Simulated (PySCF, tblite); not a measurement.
Isomers of C4H13NSSi2, one GFN2-xTB conformer each. Single-point energies are computed at PBE0/pcSseg-1 (PySCF, gas phase, no added dispersion term), electronic only.

```
                      SMILES  GFN2-xTB relative energy (kcal/mol)
  [H]/N=C(\C[SiH3])CCS[SiH3]                                 50.2
      CC1(C)CN[Si@H]1S[SiH3]                                 14.7
      C=C[Si@@H](CC)S[SiH2]N                                 39.6
      CC1(C)CN[SiH2]S[SiH2]1                                  0.0
     C=C(SC)[Si@H](C)[SiH2]N                                 81.7
[H]/N=C\C(C)(C)[SiH2]S[SiH3]                                 35.7
      CS[Si@@H]1NCC[Si@@H]1C                                 41.5
```

Conformers: `[H]/[N:1]=[C:2](\[CH2:3][SiH3:4])[CH2:5][CH2:6][S:7][SiH3:8]` with N1–C2–C3–Si4 -90°, N1–C2–C5–C6 3°, C2–C5–C6–S7 179°, C5–C6–S7–Si8 167°; `[CH3:1][C:2]1([CH3:3])[CH2:4][NH:5][Si@H:6]1[S:7][SiH3:8]` with N5–Si6–S7–Si8 -65°, C1–C2–C4–N5 -127°, C2–C4–N5–Si6 11°, C4–N5–Si6–S7 -126°, C1–C2–Si6–N5 123°; `[CH2:1]=[CH:2][Si@@H:3]([CH2:4][CH3:5])[S:6][SiH2:7][NH2:8]` with C1–C2–Si3–C4 -100°, C2–Si3–C4–C5 177°, C2–Si3–S6–Si7 64°, Si3–S6–Si7–N8 -172°, S6–Si7–N8–H -172° and -27°; `[CH3:1][C:2]1([CH3:3])[CH2:4][NH:5][SiH2:6][S:7][SiH2:8]1` with C1–C2–C4–N5 -67°, C2–C4–N5–Si6 -83°, C4–N5–Si6–S7 25°, N5–Si6–S7–Si8 32°; `[CH2:1]=[C:2]([S:3][CH3:4])[Si@H:5]([CH3:6])[SiH2:7][NH2:8]` with C1–C2–S3–C4 -4°, C1–C2–Si5–C6 -129°, C2–Si5–Si7–N8 -171°, Si5–Si7–N8–H -174° and 49°; `[H]/[N:5]=[CH:4]\[C:2]([CH3:1])([CH3:3])[SiH2:6][S:7][SiH3:8]` with C1–C2–C4–N5 -140°, C1–C2–Si6–S7 60°, C2–Si6–S7–Si8 -179°; `[CH3:1][S:2][Si@@H:3]1[NH:4][CH2:5][CH2:6][Si@@H:7]1[CH3:8]` with C1–S2–Si3–N4 -78°, S2–Si3–N4–C5 -148°, Si3–N4–C5–C6 48°, N4–C5–C6–Si7 -45°, C5–C6–Si7–C8 149°.

Task: What does PBE0/pcSseg-1 give for the same structures?

Result: 
| SMILES | PBE0/pcSseg-1 E (Eh) | PBE0/pcSseg-1 (kcal/mol) | GFN2-xTB (kcal/mol) | point group |
| --- | --- | --- | --- | --- |
| CC1(C)CN[SiH2]S[SiH2]1 | -1191.55084 | 0.0 | 0.0 | C1 |
| C=C[Si@@H](CC)S[SiH2]N | -1191.53500 | 9.9 | 39.6 | C1 |
| CS[Si@@H]1NCC[Si@@H]1C | -1191.53076 | 12.6 | 41.5 | C1 |
| CC1(C)CN[Si@H]1S[SiH3] | -1191.52114 | 18.6 | 14.7 | C1 |
| [H]/N=C\C(C)(C)[SiH2]S[SiH3] | -1191.49607 | 34.4 | 35.7 | C1 |
| C=C(SC)[Si@H](C)[SiH2]N | -1191.47871 | 45.3 | 81.7 | C1 |
| [H]/N=C(\C[SiH3])CCS[SiH3] | -1191.46462 | 54.1 | 50.2 | C1 |

Both levels put the same isomer lowest; measured from each level's own lowest isomer, the values differ by up to 36.4 kcal/mol (C=C(SC)[Si@H](C)[SiH2]N: 81.7 against 45.3). As drawn, the highest has a C=N bond, which the lowest lacks.

Task: Which frontier levels, dipoles and rotational constants go with these structures?

Result: 
| SMILES | HOMO (eV, PBE0/pcSseg-1) | LUMO (eV) | dipole (D) | A, B, C (MHz) |
| --- | --- | --- | --- | --- |
| CC1(C)CN[SiH2]S[SiH2]1 | -6.82 | 0.24 | 3.06 | 1788, 1019, 795.3 |
| C=C[Si@@H](CC)S[SiH2]N | -7.11 | -0.43 | 0.96 | 1627, 726.5, 555.8 |
| CS[Si@@H]1NCC[Si@@H]1C | -6.46 | -0.05 | 1.74 | 1795, 798.7, 612.4 |
| CC1(C)CN[Si@H]1S[SiH3] | -6.74 | -0.19 | 1.98 | 2488, 673.5, 617.5 |
| [H]/N=C\C(C)(C)[SiH2]S[SiH3] | -7.32 | -0.63 | 1.89 | 2624, 559.0, 524.9 |
| C=C(SC)[Si@H](C)[SiH2]N | -6.21 | -0.21 | 1.08 | 1915, 608.5, 579.5 |
| [H]/N=C(\C[SiH3])CCS[SiH3] | -6.65 | -0.12 | 2.33 | 3130, 381.5, 360.5 |

Task: What happens when harmonic zero-point energies from GFN2-xTB frequencies are added?

Result: 
| SMILES | ZPE (kcal/mol) | electronic (kcal/mol) | with ZPE (kcal/mol) |
| --- | --- | --- | --- |
| CC1(C)CN[SiH2]S[SiH2]1 | 101.8 | 0.0 | 0.0 |
| C=C[Si@@H](CC)S[SiH2]N | 100.0 | 9.9 | 8.1 |
| CS[Si@@H]1NCC[Si@@H]1C | 102.7 | 12.6 | 13.4 |
| CC1(C)CN[Si@H]1S[SiH3] | 101.0 | 18.6 | 17.8 |
| [H]/N=C\C(C)(C)[SiH2]S[SiH3] | 98.3 | 34.4 | 30.9 |
| C=C(SC)[Si@H](C)[SiH2]N | 98.1 | 45.3 | 41.6 |
| [H]/N=C(\C[SiH3])CCS[SiH3] | 96.3 | 54.1 | 48.5 |

The zero-point energies span 6.4 kcal/mol. The order is unchanged.

Wall time of the runs with 21 atoms in the input: PBE0/pcSseg-1 NMR shielding in PySCF (7 runs), 55 s to 2.5 min each. They ran on one thread of various Arm Neoverse and Intel Xeon processors. The hosts were shared with other jobs.
